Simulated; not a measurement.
Kinetic energies: the exact non-interacting value of the Kohn-Sham orbitals and orbital-free approximations, as 100 (|E| - |E exact|)/|E exact|, negative where the magnitude is too small. Species: Mo+ [Kr] 4d5; Lr2+ [Rn] 5f14 7s1. All-electron calculation, non-relativistic Kohn-Sham, r2SCAN, spin-polarised, spherical densities, point nucleus; meta-GGA in the generalised Kohn-Sham scheme. Program: a radial shooting solver on a logarithmic mesh with Libxc functionals. Every spin shell is full or empty, so the densities are truly spherical. Functionals are evaluated on that one density, not self-consistently.

functional           Mo+     Lr2+
exact (hartree)  3975.50  33556.8
Thomas-Fermi       -5.56    -4.24
von Weizsacker    -55.93   -67.49
TF + vW           +38.51   +28.28
TF + vW/5          +3.25    +2.27
LC94               +0.09    +0.05
APBEK              +0.15    +0.06
revAPBEK           +0.35    +0.18
LKT               +20.58   +14.49
Ernzerhof          -0.35    -0.44

Of two timed runs behind this, the shorter took 0.27 s of wall time and the longer 0.62 s, on one thread (processor not recorded).
